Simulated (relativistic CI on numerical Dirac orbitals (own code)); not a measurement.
**Line list: Forbidden lines, Mt XLIII**

These numbers are calculated, not measured: Dirac-Coulomb-Breit CI, orbitals from a KLI potential per configuration, a model potential for QED, unscaled Slater integrals (own radial code, finite nucleus).

CI space (outside the closed core [Kr] 4d10): 4f¹⁴5s²5p⁵, 4f¹⁴5s5p⁶, 4f¹⁴5s²5p⁴5d, 4f¹⁴5s²5p⁴5f, 4f¹⁴5s5p⁵5d, 4f¹⁴5s²5p⁴5g, 4f¹⁴5s5p⁵5f, 4f¹⁴5s²5p³5d5f, 4f¹⁴5s5p⁵5g, 4f¹⁴5s²5p⁴6s, 4f¹³5s²5p⁶, 4f¹⁴5p⁶5d, 4f¹⁴5s5p⁴5d². Double excitations out of closed p, d and f shells are left out; levels of such configurations are missing from the list, as are those of other unlisted configurations, and high levels can miss mixing partners.

| λ vac (nm) | Lower | Upper | Type | A (s⁻¹) | E lower (10³ cm⁻¹) | E upper (10³ cm⁻¹) |
| --- | --- | --- | --- | --- | --- | --- |
| 2.4895 | 4f¹⁴5s²5p⁴5d ²F7/2 [5] | 4f¹⁴5s5p⁴5d² ²G7/2 [176] | E2 | 9.06e+08 | 1260.6 | 5277.5 |
| 2.5417 | 4f¹⁴5s²5p⁴5d ²D3/2 [6] | 4f¹⁴5s5p⁴5d² ⁴F5/2 [173] | E2 | 1.17e+09 | 1323.7 | 5258.1 |
| 2.5621 | 4f¹⁴5s²5p⁴5d ⁴D5/2 [3] | 4f¹⁴5s5p⁴5d² ⁴F9/2 [169] | E2 | 6.81e+08 | 1248.6 | 5151.6 |
| 2.5693 | 4f¹⁴5s²5p⁴5d ⁴D3/2 [2] | 4f¹⁴5s5p⁴5d² ⁴F7/2 [168] | E2 | 6.62e+08 | 1225.9 | 5118.0 |
| 2.5701 | 4f¹⁴5s²5p⁴5d ²F7/2 [5] | 4f¹⁴5s5p⁴5d² ⁴F9/2 [169] | E2 | 1.07e+09 | 1260.6 | 5151.6 |
| 2.5843 | 4f¹⁴5s²5p⁴5d ⁴D5/2 [3] | 4f¹⁴5s5p⁴5d² ⁴F7/2 [168] | E2 | 3.75e+08 | 1248.6 | 5118.0 |
| 2.8620 | 4f¹⁴5s²5p⁴5d ²F7/2 [5] | 4f¹⁴5s²5p⁴5g ⁴H11/2 [94] | E2 | 5.09e+08 | 1260.6 | 4754.7 |
| 3.0035 | 4f¹⁴5s²5p⁴5d ⁴D5/2 [3] | 4f¹⁴5s²5p³5d5f ²F7/2 [84] | E2 | 8.39e+08 | 1248.6 | 4578.0 |
| 3.0078 | 4f¹⁴5s²5p⁴5d ⁴D5/2 [3] | 4f¹⁴5s²5p³5d5f ²G9/2 [83] | E2 | 1.09e+09 | 1248.6 | 4573.3 |
| 3.0147 | 4f¹⁴5s²5p⁴5d ²D3/2 [6] | 4f¹⁴5s²5p³5d5f ²P1/2 [90] | E2 | 1.01e+09 | 1323.7 | 4640.7 |
| 3.0267 | 4f¹⁴5s²5p⁴5d ²D3/2 [6] | 4f¹⁴5s²5p³5d5f ²D3/2 [89] | E2 | 8.79e+08 | 1323.7 | 4627.6 |
| 3.0615 | 4f¹⁴5s²5p⁴5d ²F7/2 [7] | 4f¹⁴5s²5p³5d5f ⁴G11/2 [105] | E2 | 8.24e+08 | 1525.0 | 4791.4 |
| 3.0687 | 4f¹⁴5s²5p⁴5d ⁴F9/2 [8] | 4f¹⁴5s²5p³5d5f ⁴G11/2 [105] | E2 | 6.46e+08 | 1532.7 | 4791.4 |
| 3.0858 | 4f¹⁴5s²5p⁴5d ⁴F9/2 [8] | 4f¹⁴5s²5p⁴5g ⁴H13/2 [101] | E2 | 8.41e+08 | 1532.7 | 4773.4 |
| 3.1037 | 4f¹⁴5s²5p⁴5d ⁴F9/2 [8] | 4f¹⁴5s²5p⁴5g ⁴H11/2 [94] | E2 | 8.56e+07 | 1532.7 | 4754.7 |
| 5.5004 | 4f¹⁴5s²5p⁴5d ⁴D7/2 [27] | 4f¹⁴5s²5p⁴5d ²D5/2 [160] | M1 | 6.95e+07 | 3256.0 | 5074.1 |
| 5.5091 | 4f¹⁴5s²5p⁴5d ²F7/2 [7] | 4f¹⁴5s²5p⁴5d ²F7/2 [38] | M1 | 8.34e+06 | 1525.0 | 3340.2 |
| 5.5325 | 4f¹⁴5s²5p⁴5d ⁴F9/2 [8] | 4f¹⁴5s²5p⁴5d ²F7/2 [38] | E2 | 7.88e+06 | 1532.7 | 3340.2 |
| 5.5325 | 4f¹⁴5s²5p⁴5d ⁴F9/2 [8] | 4f¹⁴5s²5p⁴5d ²F7/2 [38] | M1 | 2.82e+07 | 1532.7 | 3340.2 |
| 5.6127 | 4f¹⁴5s²5p⁴5d ⁴D3/2 [2] | 4f¹⁴5s²5p⁴5d ²G7/2 [18] | E2 | 3.76e+06 | 1225.9 | 3007.5 |
| 5.6176 | 4f¹⁴5s²5p⁴5d ²F5/2 [33] | 4f¹⁴5s²5p⁴5d ²D5/2 [160] | M1 | 4.35e+07 | 3293.9 | 5074.1 |
| 5.6247 | 4f¹⁴5s²5p⁴5d ²G9/2 [34] | 4f¹⁴5s²5p⁴5d ²D5/2 [160] | E2 | 2.96e+07 | 3296.2 | 5074.1 |
| 5.6460 | 4f¹⁴5s²5p⁴5d ²F7/2 [7] | 4f¹⁴5s²5p⁴5d ²G9/2 [34] | M1 | 7.68e+06 | 1525.0 | 3296.2 |
| 5.6460 | 4f¹⁴5s²5p⁴5d ²F7/2 [7] | 4f¹⁴5s²5p⁴5d ²G9/2 [34] | E2 | 1.06e+07 | 1525.0 | 3296.2 |
| 5.6532 | 4f¹⁴5s²5p⁴5d ²F7/2 [7] | 4f¹⁴5s²5p⁴5d ²F5/2 [33] | M1 | 5.27e+07 | 1525.0 | 3293.9 |
| 5.6706 | 4f¹⁴5s²5p⁴5d ⁴F9/2 [8] | 4f¹⁴5s²5p⁴5d ²G9/2 [34] | E2 | 1.55e+07 | 1532.7 | 3296.2 |
| 5.6706 | 4f¹⁴5s²5p⁴5d ⁴F9/2 [8] | 4f¹⁴5s²5p⁴5d ²G9/2 [34] | M1 | 3.35e+07 | 1532.7 | 3296.2 |
| 5.6851 | 4f¹⁴5s²5p⁴5d ⁴D5/2 [3] | 4f¹⁴5s²5p⁴5d ²G7/2 [18] | M1 | 5.71e+06 | 1248.6 | 3007.5 |
| 5.6851 | 4f¹⁴5s²5p⁴5d ⁴D5/2 [3] | 4f¹⁴5s²5p⁴5d ²G7/2 [18] | E2 | 8.92e+06 | 1248.6 | 3007.5 |
| 5.7174 | 4f¹⁴5s²5p⁵ ²P°3/2 [1] | 4f¹⁴5s²5p⁵ ²P°1/2 [13] | E2 | 4.08e+07 | 0.0 | 1749.1 |
| 5.7174 | 4f¹⁴5s²5p⁵ ²P°3/2 [1] | 4f¹⁴5s²5p⁵ ²P°1/2 [13] | M1 | 8.17e+07 | 0.0 | 1749.1 |
| 5.7243 | 4f¹⁴5s²5p⁴5d ²F7/2 [5] | 4f¹⁴5s²5p⁴5d ²G7/2 [18] | E2 | 1.70e+07 | 1260.6 | 3007.5 |
| 5.7243 | 4f¹⁴5s²5p⁴5d ²F7/2 [5] | 4f¹⁴5s²5p⁴5d ²G7/2 [18] | M1 | 3.47e+07 | 1260.6 | 3007.5 |
| 5.7770 | 4f¹⁴5s²5p⁴5d ²F7/2 [7] | 4f¹⁴5s²5p⁴5d ⁴D7/2 [27] | E2 | 5.41e+06 | 1525.0 | 3256.0 |
| 5.7770 | 4f¹⁴5s²5p⁴5d ²F7/2 [7] | 4f¹⁴5s²5p⁴5d ⁴D7/2 [27] | M1 | 2.48e+07 | 1525.0 | 3256.0 |
| 5.7780 | 4f¹⁴5s²5p⁴5d ²P1/2 [9] | 4f¹⁴5s²5p⁴5d ²F5/2 [33] | E2 | 8.04e+06 | 1563.2 | 3293.9 |
| 5.8028 | 4f¹⁴5s²5p⁴5d ⁴F9/2 [8] | 4f¹⁴5s²5p⁴5d ⁴D7/2 [27] | E2 | 1.45e+07 | 1532.7 | 3256.0 |
| 5.8028 | 4f¹⁴5s²5p⁴5d ⁴F9/2 [8] | 4f¹⁴5s²5p⁴5d ⁴D7/2 [27] | M1 | 3.31e+07 | 1532.7 | 3256.0 |
| 5.8251 | 4f¹⁴5s²5p⁴5d ²D5/2 [10] | 4f¹⁴5s²5p⁴5d ²F7/2 [38] | M1 | 8.80e+06 | 1623.5 | 3340.2 |
| 5.8251 | 4f¹⁴5s²5p⁴5d ²D5/2 [10] | 4f¹⁴5s²5p⁴5d ²F7/2 [38] | E2 | 1.54e+07 | 1623.5 | 3340.2 |
| 5.9388 | 4f¹⁴5s²5p⁴5d ²D3/2 [6] | 4f¹⁴5s²5p⁴5d ²G7/2 [18] | E2 | 4.97e+06 | 1323.7 | 3007.5 |
| 5.9864 | 4f¹⁴5s²5p⁴5d ²D5/2 [10] | 4f¹⁴5s²5p⁴5d ²F5/2 [33] | M1 | 2.79e+07 | 1623.5 | 3293.9 |
| 6.1255 | 4f¹⁴5s²5p⁴5d ²D5/2 [10] | 4f¹⁴5s²5p⁴5d ⁴D7/2 [27] | M1 | 5.93e+06 | 1623.5 | 3256.0 |
| 6.2548 | 4f¹⁴5s²5p⁴5d ²D5/2 [12] | 4f¹⁴5s²5p⁴5d ²G9/2 [34] | E2 | 5.51e+06 | 1697.4 | 3296.2 |
| 6.4160 | 4f¹⁴5s²5p⁴5d ²D5/2 [12] | 4f¹⁴5s²5p⁴5d ⁴D7/2 [27] | M1 | 2.18e+07 | 1697.4 | 3256.0 |

Terms are leading LS components. Brackets give the number of a level in order of energy, since labels repeat. The list gives strong lines, with weight on those to low levels, among the lowest 200 of 748 levels, so that lines to higher ones, which can be the strongest, are missing. Levels whose partners in the same complex of configurations lie outside the list can be far off, and so can their lines. Rates are taken at the computed energies, electric ones in the length gauge.

At this charge energies of transitions that change n are usually good to better than 1 %, and those within a shell (Δn = 0) to a few per cent.

Q: From the table, what is the radiative lifetime of 4f¹⁴5s²5p⁴5d ²G7/2?

A: The listed rates from this level add up to about 7.51e+07 s⁻¹, 99 % of its decay; with all channels τ = 1.32e-08 s.

LS names give the leading component of a level, which can be under half, so a name can repeat, a term be missing and a line seem to break the LS rules.

Time and hardware: the calculation behind this took 1 s (wall time) on one thread of Arm Neoverse V2. The host was shared with other jobs.
